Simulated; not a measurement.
Sg, configuration [Rn] 5f14 6d4 7s2. Method: non-relativistic Kohn-Sham, LDA (Slater exchange, Perdew-Wang correlation), spin-polarised, spherical densities, point nucleus; open shells are filled with parallel spins first (spin-orbit coupling, left out, can overturn this in heavy ions); relativity is left out, which matters for an element this heavy; computed with a radial shooting solver on a logarithmic mesh with Libxc functionals.

Normalised radial functions P(r) = r R(r), r in bohr:

r	6d down
0.001785	0.0000
0.002478	0.0001
0.003468	0.0002
0.004814	0.0006
0.006736	0.0015
0.009352	0.0037
0.01309	0.0089
0.01817	0.0198
0.02542	0.0421
0.03529	0.0793
0.04899	0.1293
0.06855	0.1680
0.09516	0.1388
0.1332	-0.0062
0.1848	-0.1899
0.2587	-0.1991
0.3591	0.0730
0.5025	0.3391
0.6975	0.1892
0.9761	-0.2989
1.355	-0.6769
1.896	-0.7252
2.632	-0.5390
3.654	-0.3086
5.113	-0.1302
7.098	-0.0380
9.932	-0.0062
13.79	-0.0005

6d down (empty): eigenvalue -5.388 eV, 3 radial nodes at r = 0.132, 0.335, 0.804 bohr, <r> = 2.21 bohr, 90 % of the charge inside 3.47 bohr.

Cost: the calculation behind this took 0.3 s of wall time on one thread (processor not recorded).
